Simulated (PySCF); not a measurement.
C₂H₈ClInO, neutral, multiplicity 1. Atoms are numbered in the order given.

```xyz
13

In    -0.5819     0.7433     0.0000
H     -1.2233     0.9532    -1.5820
H     -1.2233     0.9532     1.5820
Cl     1.8277     0.8006     0.0000
C      0.1419    -2.1297     1.1822
O     -0.4359    -1.6028     0.0000
C      0.1419    -2.1297    -1.1822
H      0.0389    -3.2272     1.1919
H     -0.4065    -1.7057     2.0332
H      1.2049    -1.8459     1.2535
H      1.2049    -1.8459    -1.2535
H      0.0389    -3.2272    -1.1919
H     -0.4065    -1.7057    -2.0332
```

Coordinates come from a PBE0-D3(BJ)/def2-SVP optimisation. The def2 effective core potentials stand for the cores of In; spin–orbit coupling is left out.

Method: PBE0-D3(BJ)/def2-SVP in PySCF.

Frequencies are harmonic and unscaled.

```json
[
 {"mode": "1", "ν (cm⁻¹)": "66", "IR (km/mol)": "1.8", "moving atoms (share of kinetic energy)": "C 50 %, H 26 %, Cl 19 %"},
 {"mode": "2", "ν (cm⁻¹)": "93", "IR (km/mol)": "8.4", "moving atoms (share of kinetic energy)": "Cl 51 %, C 24 %, H 13 %, In 9 %"},
 {"mode": "3", "ν (cm⁻¹)": "162", "IR (km/mol)": "1.0", "moving atoms (share of kinetic energy)": "H 37 %, C 26 %, In 17 %, O 16 %"},
 {"mode": "4", "ν (cm⁻¹)": "169", "IR (km/mol)": "0.0", "moving atoms (share of kinetic energy)": "C 50 %, H 31 %, O 15 %"},
 {"mode": "5", "ν (cm⁻¹)": "200", "IR (km/mol)": "10.3", "moving atoms (share of kinetic energy)": "H 49 %, O 23 %, C 15 %, In 13 %"},
 {"mode": "6", "ν (cm⁻¹)": "208", "IR (km/mol)": "0.0", "moving atoms (share of kinetic energy)": "H 98 %"},
 {"mode": "7", "ν (cm⁻¹)": "298", "IR (km/mol)": "24.0", "moving atoms (share of kinetic energy)": "O 48 %, H 43 %"},
 {"mode": "8", "ν (cm⁻¹)": "331", "IR (km/mol)": "47.7", "moving atoms (share of kinetic energy)": "Cl 75 %, In 23 %"},
 {"mode": "9", "ν (cm⁻¹)": "349", "IR (km/mol)": "5.5", "moving atoms (share of kinetic energy)": "H 94 %"},
 {"mode": "10", "ν (cm⁻¹)": "417", "IR (km/mol)": "36.4", "moving atoms (share of kinetic energy)": "H 95 %"},
 {"mode": "11", "ν (cm⁻¹)": "435", "IR (km/mol)": "19.3", "moving atoms (share of kinetic energy)": "H 38 %, C 33 %, O 28 %"},
 {"mode": "12", "ν (cm⁻¹)": "581", "IR (km/mol)": "164.5", "moving atoms (share of kinetic energy)": "H 97 %"},
 {"mode": "13", "ν (cm⁻¹)": "600", "IR (km/mol)": "168.3", "moving atoms (share of kinetic energy)": "H 98 %"},
 {"mode": "14", "ν (cm⁻¹)": "957", "IR (km/mol)": "65.5", "moving atoms (share of kinetic energy)": "C 55 %, O 25 %, H 20 %"},
 {"mode": "15", "ν (cm⁻¹)": "1124", "IR (km/mol)": "36.7", "moving atoms (share of kinetic energy)": "H 56 %, C 32 %, O 12 %"},
 {"mode": "16", "ν (cm⁻¹)": "1157", "IR (km/mol)": "0.0", "moving atoms (share of kinetic energy)": "H 81 %, C 19 %"},
 {"mode": "17", "ν (cm⁻¹)": "1201", "IR (km/mol)": "1.5", "moving atoms (share of kinetic energy)": "H 71 %, C 18 %, O 10 %"},
 {"mode": "18", "ν (cm⁻¹)": "1209", "IR (km/mol)": "92.9", "moving atoms (share of kinetic energy)": "O 42 %, C 32 %, H 27 %"},
 {"mode": "19", "ν (cm⁻¹)": "1275", "IR (km/mol)": "4.9", "moving atoms (share of kinetic energy)": "H 59 %, C 25 %, O 17 %"},
 {"mode": "20", "ν (cm⁻¹)": "1439", "IR (km/mol)": "0.3", "moving atoms (share of kinetic energy)": "H 90 %, C 8 %"},
 {"mode": "21", "ν (cm⁻¹)": "1454", "IR (km/mol)": "6.9", "moving atoms (share of kinetic energy)": "H 97 %"},
 {"mode": "22", "ν (cm⁻¹)": "1464", "IR (km/mol)": "16.8", "moving atoms (share of kinetic energy)": "H 95 %"},
 {"mode": "23", "ν (cm⁻¹)": "1472", "IR (km/mol)": "5.0", "moving atoms (share of kinetic energy)": "H 96 %"},
 {"mode": "24", "ν (cm⁻¹)": "1476", "IR (km/mol)": "5.4", "moving atoms (share of kinetic energy)": "H 87 %, C 13 %"},
 {"mode": "25", "ν (cm⁻¹)": "1487", "IR (km/mol)": "23.4", "moving atoms (share of kinetic energy)": "H 96 %"},
 {"mode": "26", "ν (cm⁻¹)": "1823", "IR (km/mol)": "68.4", "moving atoms (share of kinetic energy)": "H 100 %"},
 {"mode": "27", "ν (cm⁻¹)": "1828", "IR (km/mol)": "264.0", "moving atoms (share of kinetic energy)": "H 99 %"},
 {"mode": "28", "ν (cm⁻¹)": "3040", "IR (km/mol)": "26.9", "moving atoms (share of kinetic energy)": "H 97 %"},
 {"mode": "29", "ν (cm⁻¹)": "3045", "IR (km/mol)": "36.6", "moving atoms (share of kinetic energy)": "H 97 %"},
 {"mode": "30", "ν (cm⁻¹)": "3138", "IR (km/mol)": "27.2", "moving atoms (share of kinetic energy)": "H 90 %, C 10 %"},
 {"mode": "31", "ν (cm⁻¹)": "3143", "IR (km/mol)": "0.0", "moving atoms (share of kinetic energy)": "H 90 %, C 10 %"},
 {"mode": "32", "ν (cm⁻¹)": "3188", "IR (km/mol)": "3.2", "moving atoms (share of kinetic energy)": "H 90 %, C 10 %"},
 {"mode": "33", "ν (cm⁻¹)": "3189", "IR (km/mol)": "5.3", "moving atoms (share of kinetic energy)": "H 90 %, C 10 %"}
]
```
